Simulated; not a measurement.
All-electron atom: the nobelium ion No+ in [Rn] 5f14 7s1. All-electron calculation, non-relativistic Kohn-Sham, r2SCAN, spin-polarised, spherical densities, point nucleus; open shells are filled with parallel spins first (spin-orbit coupling, left out, can overturn this in heavy ions); meta-GGA in the generalised Kohn-Sham scheme; relativity is left out, which matters for an element this heavy. Program: a radial shooting solver on a logarithmic mesh with Libxc functionals.

Normalised radial functions P(r) = r R(r), r in bohr:

| r | 6s up | 6p up |
|---|---|---|
| 0.002908 | 0.0806 | 0.0074 |
| 0.004037 | 0.0983 | 0.0134 |
| 0.005559 | 0.1125 | 0.0234 |
| 0.007717 | 0.1173 | 0.0403 |
| 0.01063 | 0.1027 | 0.0654 |
| 0.01464 | 0.0582 | 0.0993 |
| 0.02032 | -0.0230 | 0.1379 |
| 0.02798 | -0.1210 | 0.1622 |
| 0.03884 | -0.1870 | 0.1407 |
| 0.05349 | -0.1399 | 0.0426 |
| 0.07366 | 0.0471 | -0.1170 |
| 0.1023 | 0.2460 | -0.2250 |
| 0.1408 | 0.1795 | -0.1115 |
| 0.1955 | -0.1897 | 0.1943 |
| 0.2692 | -0.3507 | 0.2975 |
| 0.3707 | 0.0752 | -0.0589 |
| 0.5146 | 0.5231 | -0.4511 |
| 0.7087 | 0.1566 | -0.2107 |
| 0.9839 | -0.6631 | 0.4841 |
| 1.355 | -0.9871 | 0.8926 |
| 1.881 | -0.6940 | 0.7690 |
| 2.59 | -0.2801 | 0.4048 |
| 3.567 | -0.0621 | 0.1317 |
| 4.952 | -0.0074 | 0.0262 |
| 6.819 | -0.0003 | 0.0023 |
| 9.466 | 0.0000 | 0.0001 |
| 13.04 | 0.0000 | 0.0000 |

6s up: eigenvalue -47.715 eV, 5 radial nodes at r = 0.0187, 0.0689, 0.168, 0.356, 0.755 bohr, <r> = 1.49 bohr, 90 % of the charge inside 2.13 bohr. 6p up: eigenvalue -30.314 eV, 4 radial nodes at r = 0.0587, 0.160, 0.357, 0.788 bohr, <r> = 1.68 bohr, 90 % of the charge inside 2.45 bohr.

The run behind this took 0.51 s (wall time) on one thread (processor not recorded).
